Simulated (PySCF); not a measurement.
# Vertical excitation energies

Compound: C6H10O.
Numbering: `[CH:1]#[C:2][C@H:3]([CH3:4])[CH2:5][O:6][CH3:7]` (hydrogens: H8 on C1; H9 on C3; H10, H11, H12 on C4; H13, H14 on C5; H15, H16, H17 on C7)

Cartesian coordinates in Å at the GFN2-xTB level; atoms count from 1:
```xyz
17
C6H10O angstrom
C     -2.792    1.626    0.394
C     -1.938    0.888   -0.003
C     -0.901   -0.018   -0.463
C     -1.209   -1.455   -0.036
C      0.458    0.435    0.086
O      1.468   -0.346   -0.510
C      2.752   -0.016   -0.058
H     -3.545    2.275    0.729
H     -0.850    0.029   -1.557
H     -2.144   -1.792   -0.477
H     -1.292   -1.517    1.047
H     -0.403   -2.105   -0.366
H      0.620    1.501   -0.140
H      0.479    0.315    1.182
H      2.840   -0.151    1.028
H      3.005    1.025   -0.300
H      3.445   -0.684   -0.565
```

The calculation used TDDFT B3LYP/def2-SVPD, vertical, gas phase, core orbitals frozen in the response (PySCF 2.14.0, density-fitted response routines).

| state | E (eV) | λ (nm) | ν̃ (cm⁻¹) | f | \|μ\| (D) | main configurations (H = HOMO, L = LUMO) |
| --- | --- | --- | --- | --- | --- | --- |
| S1 | 6.72 | 184.4 | 54220 | 0.0002 | 0.10 | H-1→L+2 (56%), H-2→L+1 (12%), H-2→L+3 (9%) |
| S2 | 6.84 | 181.3 | 55160 | 0.018 | 0.82 | H→L (92%) |
| S3 | 6.90 | 179.8 | 55620 | 0.0089 | 0.58 | H-2→L+2 (25%), H-1→L+2 (21%), H-1→L+1 (12%) |
| S4 | 6.91 | 179.4 | 55750 | 0.0008 | 0.18 | H-2→L+1 (21%), H-2→L+2 (18%), H-2→L+3 (12%) |
| S5 | 7.27 | 170.6 | 58630 | 0.042 | 1.24 | H-1→L (68%), H-1→L+3 (24%) |
| S6 | 7.31 | 169.6 | 58980 | 0.043 | 1.25 | H-2→L (65%), H-2→L+3 (32%) |
| S7 | 7.37 | 168.2 | 59470 | 0.014 | 0.71 | H→L+1 (87%) |
| S8 | 7.46 | 166.1 | 60210 | 0.0011 | 0.20 | H→L+2 (87%) |

Triplets (Tamm–Dancoff): T1 5.57 eV, H-2→L+2 (42%), H-1→L+3 (16%), H-1→L+1 (16%); T2 6.04 eV, H-1→L+2 (38%), H-2→L+2 (12%), H-2→L+1 (11%); T3 6.05 eV, H-2→L+2 (31%), H-1→L+1 (14%), H-1→L+3 (12%).

The lowest singlet comes at 184 nm (649 kJ/mol) in the vacuum ultraviolet; it is dark (f under 0.0005); its leading configuration is HOMO-1→LUMO+2 (56%). The largest oscillator strength of a single state is 0.043. Löwdin shares by element: HOMO oxygen 60%, carbon 18% or more, hydrogen 4% or more (atoms not listed hold the other 17%); LUMO carbon 44% or more (atoms not listed hold the other 55%). The oscillator strengths of these states sum to 0.128; summed over the whole spectrum of an exact calculation they would give the number of electrons, 54 (Thomas–Reiche–Kuhn). Of the 8 states listed, 4 reach f = 0.01 and 1 stays under 0.0005. The listed states span 0.74 eV, and the widest gap between neighbours is 0.36 eV (S4 to S5). The window holds the lowest 8 singlets.

The run took 39 s on an Arm Neoverse V2 with one thread, no GPU (shared host).

One conformer stands for the species.
